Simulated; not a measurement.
All-electron atom: C+ in [He] 2s2 2p1.

All-electron calculation, Dirac Kohn-Sham, OLYP, spin-unpolarised, spherical densities, point nucleus; open shells fill j = l - 1/2 first. Program: a radial shooting solver on a logarithmic mesh with Libxc functionals.

Energy parts (hartree):
| part | energy |
|---|---|
| total | -37.41827 |
| kinetic | 37.34879 |
| electron-nucleus | -84.92579 |
| Hartree | 14.97708 |
| exchange-correlation | -4.81834 |

Orbitals (lengths in bohr, moments of r in powers of bohr; <r^-3> diverges for s and p1/2; r(90%) holds 90 % of the orbital's charge):
1s1/2: occ. 2; eigenvalue (hartree) -10.61696; r(90%) 0.483; small-component weight 4.26e-04
2s1/2: occ. 2; eigenvalue (hartree) -0.94813; r(90%) 2.29; small-component weight 5.01e-05
2p1/2: occ. 1; eigenvalue (hartree) -0.61889; r(90%) 2.55; small-component weight 4.06e-05
2p3/2: occ. 0; eigenvalue (hartree) -0.61848; r(90%) 2.55; <r^-3> 2.180; small-component weight 4.06e-05

The highest occupied level is 2p1/2 at -16.841 eV. The density falls to 0.001 e/bohr^3 at r = 3.19 bohr. Summed over all electrons, <r^2> = 8.196 bohr^2, which gives a Langevin (diamagnetic) susceptibility term of -6.49 x 10^-6 cm^3/mol. For comparison, the ionisation energy in NIST's Atomic Spectra Database is 24.383 eV (measured). In exact Kohn-Sham theory the highest level is minus the ionisation energy, but local and semilocal functionals leave it too shallow, through self-interaction and a potential that decays too fast; potentials with the right tail come closer.

Beside tabulated values, note that spin-unpolarised runs miss the spin-polarisation part of the exchange energy of open shells.

The calculation behind this took 0.07 s of wall time on one thread (processor not recorded).
